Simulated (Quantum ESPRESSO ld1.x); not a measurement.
The run below uses ld1.x (Quantum ESPRESSO 7.5).

```
 &input
    atom='Ra',
    iswitch=1,
    rel=1,
    lsd=1,
    dft='PW',
    config='[Hg] 6p5 6d1 7s0 5f0',
    verbosity='high',
    prefix='ld1',
    max_out_wfc=37,
    file_charge='ld1.rho',
 /
```

Output (excerpt):

```
     Program LD1 v.7.5 starts

     --------------------------- All-electron run ----------------------------

     scalar relativistic calculation

     atomic number is 88.00
     dft =PW   lsd =1 sic =0 latt =0  beta=0.20 tr2=1.0E-14
     Exchange-correlation= PW
                           (   1   4   0   0   0   0   0)
     mesh =2137 r(mesh) = 100.55081 a.u. xmin = -8.00 dx = 0.00800
     1 Ry =  13.60569312 eV, c = 137.03599908

     n l     nl                  e(Ry)          e(Ha)          e(eV)
     1 0     1S 1( 1.00)   -7657.166393505   -3828.583196752-104181.0561417
     2 0     2S 1( 1.00)   -1408.240829879    -704.120414939 -19160.0925746
     2 1     2P 1( 3.00)   -1186.646646162    -593.323323081 -16145.1501131
     3 0     3S 1( 1.00)    -350.158039234    -175.079019617  -4764.1428264
     3 1     3P 1( 3.00)    -287.944438475    -143.972219238  -3917.6836664
     4 0     4S 1( 1.00)     -86.711044297     -43.355522148  -1179.7638591
     4 1     4P 1( 3.00)     -66.360506478     -33.180253239   -902.8806866
     3 2     3D 1( 5.00)    -230.309395978    -115.154697989  -3133.5189650
     5 0     5S 1( 1.00)     -18.974216689      -9.487108345   -258.1573695
     5 1     5P 1( 3.00)     -12.875371275      -6.437685637   -175.1783504
     4 2     4D 1( 5.00)     -44.665931911     -22.332965956   -607.7109626
     6 0     6S 1( 1.00)      -3.694735672      -1.847367836    -50.2694397
     5 2     5D 1( 5.00)      -6.230295956      -3.115147978    -84.7674948
     4 3     4F 1( 7.00)     -21.200654962     -10.600327481   -288.4496054
     6 1     6P 1( 3.00)      -2.296656013      -1.148328007    -31.2475969
     6 2     6D 1( 1.00)      -0.990526796      -0.495263398    -13.4768036
     7 0     7S 1( 0.00)      -1.030703355      -0.515351677    -14.0234335
     5 3     5F 1( 0.00)      -0.790713565      -0.395356782    -10.7582061
     1 0     1S 2( 1.00)   -7657.163938830   -3828.581969415-104181.0227442
     2 0     2S 2( 1.00)   -1408.238527038    -704.119263519 -19160.0612429
     2 1     2P 2( 3.00)   -1186.643941907    -593.321970954 -16145.1133198
     3 0     3S 2( 1.00)    -350.155931145    -175.077965573  -4764.1141444
     3 1     3P 2( 3.00)    -287.942164670    -143.971082335  -3917.6527297
     4 0     4S 2( 1.00)     -86.707658036     -43.353829018  -1179.7177867
     4 1     4P 2( 3.00)     -66.356929942     -33.178464971   -902.8320254
     3 2     3D 2( 5.00)    -230.307013406    -115.153506703  -3133.4865485
     5 0     5S 2( 1.00)     -18.964742735      -9.482371367   -258.0284698
     5 1     5P 2( 3.00)     -12.865138171      -6.432569085   -175.0391219
     4 2     4D 2( 5.00)     -44.661978095     -22.330989047   -607.6571682
     6 0     6S 2( 1.00)      -3.637985429      -1.818992714    -49.4973133
     5 2     5D 2( 5.00)      -6.214585372      -3.107292686    -84.5537415
     4 3     4F 2( 7.00)     -21.196466235     -10.598233118   -288.3926149
     6 1     6P 2( 2.00)      -2.225611307      -1.112805653    -30.2809845
     6 2     6D 2( 0.00)      -0.920985065      -0.460492533    -12.5306402
     7 0     7S 2( 0.00)      -0.977220449      -0.488610225    -13.2957615
     5 3     5F 2( 0.00)      -0.734594183      -0.367297091     -9.9946630

     final scf error:  2.9E-15 reached in  24 iterations

     Etot =  -49920.641207 Ry,  -24960.320604 Ha, -679204.924770 eV
     Total magnetization:    2.00 Bohr mag.

     Ekin =   57744.795630 Ry,   28872.397815 Ha,  785657.968797 eV
     Encl = -125523.595394 Ry,  -62761.797697 Ha,-1707835.518624 eV
     Eh   =   18704.397190 Ry,    9352.198595 Ha,  254486.288216 eV
     Exc  =    -846.238634 Ry,    -423.119317 Ha,  -11513.663160 eV
```

Run on one thread of a shared host, so times are rough (Intel(R) Xeon(R) Processor @ 2.60GHz): 0.86 s of CPU time, 0.91 s wall, 24 iterations on 2137 mesh points.
